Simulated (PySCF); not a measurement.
Compound: C4H4FO2S (doublet state).
SMILES with atom numbers: `[O:1]=[S:2]1(=[O:3])[CH:4]=[CH:5][C:6]([F:7])[CH2:8]1` (hydrogens: H9 on C4; H10 on C5; H11, H12 on C8)

Structure used (GFN2-xTB), in Å, numbered top down from 1:
```xyz
12
C4H4FO2S angstrom
O     -0.2360    2.0731   -1.2361
S     -0.1599    1.3400   -0.0058
O     -0.4344    2.0525    1.2083
C      1.3678    0.4338    0.1129
C      1.0990   -0.9062    0.0820
C     -0.2338   -1.2414   -0.0315
F     -0.6363   -2.5174   -0.0763
C     -1.2312   -0.1610   -0.1051
H      2.3221    0.9082    0.1964
H      1.8567   -1.6721    0.1406
H     -1.9283   -0.1614    0.7324
H     -1.7843   -0.1487   -1.0439
```

Computed, not measured: UKS B3LYP, pcH-1 on C F H O S, non-relativistic, mean-field spin-orbit, GIAO in PySCF. Isolated species at its GFN2-xTB geometry, gas phase. Couplings are sensitive to structure, and on GFN2-xTB geometries they can be far from those on DFT ones. The SCF solution wasn't tested for stability.

The Mulliken spin populations are largest on C4 (+0.61), C6 (+0.56) and C5 (-0.22). The angles at C4 add up to 360.0°, so it is planar; its axial dipolar tensor and the negative coupling of its proton fit spin in a p orbital normal to that plane.

Problem. McConnell's relation a(H) = Q·ρ ties the coupling of a proton on a planar π carbon to the spin population of that carbon. What Q do the computed values give?

Solution. 
| H | C | ρ(C) | a(H) (G) | a/ρ (G) |
| --- | --- | --- | --- | --- |
| H9 | C4 | +0.607 | -15.25 | -25.1 |
| H10 | C5 | -0.218 | +3.54 | -16.2 |

A least-squares line through the origin gives Q = -24.1 G with Mulliken populations. Where ρ is negative the coupling is positive.

Problem. List the C–H protons on four-coordinate carbons next to a three-coordinate spin centre, with their couplings and θ (C–H bond against the normal to the plane of the centre's neighbours, projected along the bond that joins the two).

Solution. 
```
β H  on  centre  θ (°)  cos²θ   a (G)
H11  C8      C6     27   0.79  +20.01
H12  C8      C6     27   0.79  +19.90
```

Couplings in gauss use g_iso = 2.0030.

The PySCF run behind this (12 atoms in its input) needed 73 s of wall time on one thread of Arm Neoverse V2, with a peak memory of 0.92 GiB. The host was shared, so the time is rough.
